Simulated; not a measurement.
Reactions of C2H6FISi (`C[SiH](I)CF`).

Gas-phase electronic energies from the program, PBE0-D4/def2-TZVP geometries. CCSD(T)/CBS adds triple-zeta CCSD(T) − MP2 to the extrapolated MP2 energy (def2 sets, frozen cores). This one scheme is used for every species, atoms too. Functionals use def2-TZVPP. B3LYP here is the variant with VWN-RPA as its local correlation; programs differ in this. Open shells (•) are unrestricted, without spin–orbit coupling. Spin–orbit coupling would lower the free atoms: a little for C, F, Si; strongly for I. def2 core potentials past Kr. Bonds to I, Sn are less sure, by a few kJ/mol each and by 10 to 20 or more in all where they break to atoms, as the def2 sets lack core-valence functions. One conformer a species, not always the lowest.

```
                                                         reaction  MP2/CBS(def2) (kJ/mol)  B3LYP-D4 (kJ/mol)  ωB97X-V (kJ/mol)  CCSD(T)/CBS(def2) (kJ/mol)
                           `C[SiH](I)CF` + H₂ → `FC[SiH2]I` + CH₄                      -4                -15               -14                         -11
                                 `C[SiH](I)CF` → `FCI` + `C[SiH]`                     389                352               372                         364
              `C[SiH](I)CF` + HCl → `C[SiH](Cl)I` + fluoromethane                    -120               -113              -111                        -113
                      `C[SiH](I)CF` → 2 C• + F• + 6 H• + I• + Si•                    3926               3846              3869                        3868
                            `C[SiH](I)CF` + H₂ → `C[SiH2]CF` + HI                      98                 74                73                          82
         `C[SiH](I)CF` + SiH₄ → `C[SiH]([SiH3])I` + fluoromethane                     -14                -16               -14                         -17
             `C[SiH](I)CF` + `OB(S)Cl` → `CSB(O)Cl` + `FC[SiH2]I`                      65                 61                61                          63
                        `C[SiH](I)CF` + HCl → `C[SiH](Cl)CF` + HI                       0                -12               -13                          -6
`C[SiH](I)CF` + `[SH][SnH2][Cl]` → `C[S][SnH2][Cl]` + `FC[SiH2]I`                      70                 67                68                          69
```

Largest T1 diagnostic: 0.012, for `C[SiH]`.

Wall times of runs on species here (2 to 11 atoms): PBE0-D4/def2-TZVPP single point (18 runs), 0.05 to 6 s each on 2 to 4 threads; CCSD(T)/def2-TZVPP single point (18 runs), 0.1 s to 8.8 min each on 2 to 4 threads, plus one NVIDIA H100 GPU for 2 of the runs; wB97X-V/def2-TZVPP single point (18 runs), 0.15 to 15 s each on 2 to 4 threads; PBE0-D4/def2-TZVP relaxation (18 runs), 0.15 to 72 s each on 2 to 4 threads, plus one NVIDIA H100 GPU for one of the runs. They ran on various AMD EPYC, Arm Neoverse and Intel Xeon processors (where recorded). Some hosts and some GPUs were shared with other jobs. The program was a development build.
